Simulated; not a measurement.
Geometry optimisation, RKS PBE/def2-SVP.

The input (input.yaml):

```yaml
crystal:
  periodic: [false, false, false]
  atoms:
    - { symbol: "N", position_ang: [1.8508, -1.8786, 1.1353] }
    - { symbol: C, position_ang: [0.9998, -1.1093, 0.708] }
    - { symbol: B, position_ang: [-0.0885, -0.1406, 0.1451] }
    - { symbol: "N", position_ang: [0.4216, 1.2696, -0.2778] }
    - { symbol: O, position_ang: [-1.45, -0.5713, 0.0546] }
    - { symbol: H, position_ang: [0.98825, 1.59976, 0.59469] }
    - { symbol: H, position_ang: [1.16299, 1.0615, -0.99281] }
    - { symbol: H, position_ang: [-1.5015, -0.9419, -0.8387] }
basis:
  gaussian: { orbitals: def2-SVP }
hamiltonian:
  xc: pbe
relax:
  f_tol: 0.015
  max_steps: 40
```

Command:

```bash
$ dft run input.yaml --threads 1 --pin off --max-ram 2048MiB --backend cpu --events-out ev --progress --plain --runs-dir out
```

Q: Where does it end, and by what steps?

A: The run converged. After 14 steps the energy has fallen by 1.835 eV; H7 moved furthest, 1.24 Å.

| step | energy less start (eV) | largest force component (eV/Å) | accepted |
| --- | --- | --- | --- |
| 0 | 0.0000 | 3.173 | yes |
| 1 | -0.3817 | 1.335 | yes |
| 2 | -0.5549 | 2.106 | yes |
| 3 | -0.7296 | 3.541 | yes |
| 4 | -1.0171 | 2.775 | yes |
| 5 | -1.3924 | 1.194 | yes |
| 6 | -1.6175 | 1.150 | yes |
| 7 | -1.7575 | 0.428 | yes |
| 8 | -1.8159 | 0.411 | yes |
| 9 | -1.8157 | 0.653 | no |
| 10 | -1.8266 | 0.116 | yes |
| 11 | -1.8336 | 0.253 | yes |
| 12 | -1.8347 | 0.071 | yes |
| 13 | -1.8348 | 0.030 | yes |
| 14 | -1.8348 | 0.001 | yes |

```xyz
8
Properties=species:S:1:pos:R:3
N 1.741 -1.845 1.691
C 1.037 -1.213 0.998
B 0.126 -0.334 0.075
N 0.575 0.965 -0.242
O -1.044 -0.909 -0.351
H 1.459 1.331 0.110
H 0.067 1.624 -0.832
H -1.579 -0.329 -0.921
```

Time of the run: 27 s on 1 thread of Intel(R) Xeon(R) Platinum 8488C (Sapphire Rapids), on a shared host, peak memory 0.17 GiB.
